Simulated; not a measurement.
C2H7SSb can be A, `C[CH2][SbH][SH]`, or B, `C[CH](S)[SbH2]`.

Program: an electronic-structure code. Geometries: PBE0-D4/def2-TZVP. ΔE: electronic, gas phase. CBS: MP2 limit from def2 TZ/QZ plus the TZ coupled-cluster correction, frozen cores. Functionals use def2-TZVPP. B3LYP here is the variant with VWN-RPA as its local correlation; programs differ in this. Elements past krypton have def2 core potentials. For Sb outer-core shells are correlated without core-valence functions, which leaves a few kJ/mol of doubt a bond. Each species was taken in one conformer, which may not be the lowest.

A:

```xyz
11

C    -1.196    0.796    0.999
C    -0.269   -0.300    0.506
Sb    1.268    0.472   -0.812
S     1.832   -1.650   -1.848
H    -0.654    1.579    1.539
H    -1.951    0.398    1.683
H    -1.728    1.275    0.172
H    -0.808   -1.073   -0.045
H     0.254   -0.788    1.332
H     0.126    0.868   -2.027
H     3.126   -1.577   -1.500
```

B:

```xyz
11

C    -0.774   -0.590    0.798
C    -0.089   -0.267   -0.516
S     1.186   -1.528   -0.808
Sb    0.834    1.709   -0.570
H    -0.065   -0.568    1.628
H    -1.231   -1.584    0.768
H    -1.559    0.140    1.008
H    -0.812   -0.306   -1.334
H     1.619   -1.078   -1.997
H     1.451    1.546    1.014
H    -0.561    2.525    0.010
```

Q: Which is lower in electronic energy at CCSD(T)/CBS, and by how much? (Best estimate.)

A: Computed: A, by 103.2 kJ/mol.

Q: Give E(B) − E(A) in kJ/mol with HF/def2-TZVPP, B2PLYP, ωB97M-V, B3LYP, CCSD/def2-TZVPP, r2SCAN-D4, CCSD(T)/def2-TZVPP. (Estimate.)

A: the program gave: HF/def2-TZVPP 111.4, B2PLYP 105.5, ωB97M-V 100.7, B3LYP 109.8, CCSD/def2-TZVPP 98.9, r2SCAN-D4 105.1, CCSD(T)/def2-TZVPP 97.1. None reverses the order clearly.

Largest T1 diagnostic: 0.012.

The D4 term adds −5.2 kJ/mol with B3LYP and −2.6 kJ/mol with PBE0; it sums over pairs of atoms, weighted by their polarisabilities, and B3LYP, whose exchange is more repulsive, gets the larger term. In def2-TZVPP, CCSD(T) changes the Hartree–Fock value by −14.3 kJ/mol (the triples alone add −1.8 kJ/mol) and MP2 changes it by −12.5 kJ/mol.

Wall-clock times of runs on species here (11 atoms): PBE0-D4/def2-TZVPP single point (2 runs), 2.9 to 3.4 s each; r2SCAN-D4/def2-TZVPP single point (2 runs), 4.6 to 5.5 s each; wB97M-V/def2-TZVPP single point (2 runs), 11 to 13 s each; PBE0-D4/def2-TZVP relaxation (2 runs), 30 to 31 s each; CCSD(T)/def2-TZVPP single point (2 runs), 3 to 3.8 min each. They ran on 4 threads of Arm Neoverse V1 or Arm Neoverse V2. The hosts were shared, so the times are rough. The program was a development build.
